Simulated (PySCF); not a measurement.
PySCF 2.14.0 with density-fitted response routines calculation with σ from GIAO-PBE0/pcSseg-1 and coordinates at the GFN2-xTB level; no solvent, a single conformation, no relativistic terms, equivalent nuclei averaged.

Shifts are taken against calculated references (same method and geometry level): TMS for 1H (31.72 ppm), 13C (186.93 ppm). Shifts are as computed. Against solution values, carbons near 30 ppm lie about +3 ppm off and those near 130 ppm about +5 ppm. Of 1211 compounds with measured shifts, 218 miss one by over three times the rms of a fit or turn the order of signals round; such compounds aren't used in these exercises. OH and NH positions are gas-phase values without hydrogen bonding to other molecules.

**Question.** Order these molecules by the shift of their most shielded carbon-bound hydrogen, lowest δ first.
A. C#C[Si@@H](Cl)[C@@H](C)OC
B. CO[Si@H](O)n1ccnc1
C. O[C@@]12C[C@@H]1[C@H]2OC(F)(F)F

**Answer.** C (0.48 ppm, hydrogen on a three-membered-ring carbon), A (1.45 ppm, hydrogen on a methyl carbon), B (3.99 ppm, hydrogen on a methyl carbon bonded to O).

**Question.** Order these molecules by the shift of their most shielded carbon, lowest δ first.
A. O[C@@]12C[C@@H]1[C@H]2OC(F)(F)F
B. C#C[Si@@H](Cl)[C@@H](C)OC
C. C=C(C(=O)OC)C(F)(F)F

**Answer.** A (10.3 ppm, three-membered-ring carbon), B (16.7 ppm, methyl carbon), C (54.1 ppm, methyl carbon bonded to O).

**Question.** How many 13C and 1H signals does each give (equivalence by symmetry and fast rotation, but not about amide C–N or C=N bonds)? `C#C[Si@@H](Cl)[C@@H](C)OC`, `CO[Si@H](O)n1ccnc1`, `C=C(C(=O)OC)C(F)(F)F`, `O[C@@]12C[C@@H]1[C@H]2OC(F)(F)F`

**Answer.** C#C[Si@@H](Cl)[C@@H](C)OC: 5 C, 5 H; CO[Si@H](O)n1ccnc1: 4 C, 6 H; C=C(C(=O)OC)C(F)(F)F: 5 C, 3 H; O[C@@]12C[C@@H]1[C@H]2OC(F)(F)F: 5 C, 5 H.

Run times: 4 timed runs behind this (PBE0/pcSseg-1 NMR shielding; inputs of 15 to 17 atoms) took 24 to 64 s of wall time each, on one thread of Arm Neoverse N1 or Arm Neoverse V2 (where recorded). Some hosts were shared with other jobs, which can slow a run.
